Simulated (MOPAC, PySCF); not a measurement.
CH4S4, SMILES `SSCSS`, neutral singlet in the gas phase. 

Cartesian coordinates (Å):
```xyz
9

S     -2.3264     0.7485     0.4854
S     -0.9745    -0.6967     0.9605
C     -0.0957    -0.9298    -0.5983
S      0.9488     0.4453    -1.1222
S      2.4450     0.4047     0.2567
H     -1.5431     1.8308     0.6610
H     -0.8128    -1.0888    -1.4065
H      0.5126    -1.8278    -0.4700
H      1.8459     1.1137     1.2336
```
Charge 0, spin multiplicity 1.

All levels are single points at this geometry (PBE0-D3(BJ)/def2-TZVP); Pople sets use spherical d functions. Orbital energies aren't observables, and empty levels follow the basis.

| level | HOMO (eV) | LUMO (eV) | gap (eV) | dipole (D) | vertical IE, Delta-SCF (eV) |
|---|---|---|---|---|---|
| PBE-D3(BJ)/def2-TZVP in PySCF | -5.94 | -1.89 | 4.05 | 0.03 | – |
| PBE0-D3(BJ)/def2-TZVP in PySCF | -7.14 | -0.90 | 6.24 | 0.03 | 8.99 |
| B3LYP/3-21G in PySCF | -7.21 | -1.28 | 5.94 | 0.34 | – |
| B3LYP/6-31G* in PySCF | -6.92 | -1.09 | 5.84 | 0.15 | 9.06 |
| BP86/6-31G* in PySCF | -6.07 | -1.98 | 4.09 | 0.18 | – |
| PBE/6-31G* in PySCF | -5.97 | -1.88 | 4.08 | 0.20 | – |
| SVWN5/6-31G* in PySCF | -6.05 | -2.08 | 3.97 | 0.25 | – |
| HF/6-31G* in PySCF | -10.06 | 2.89 | 12.95 | 0.10 | 9.03 |
| AM1 in MOPAC | -9.62 | -2.11 | 7.52 | 0.46 | – |
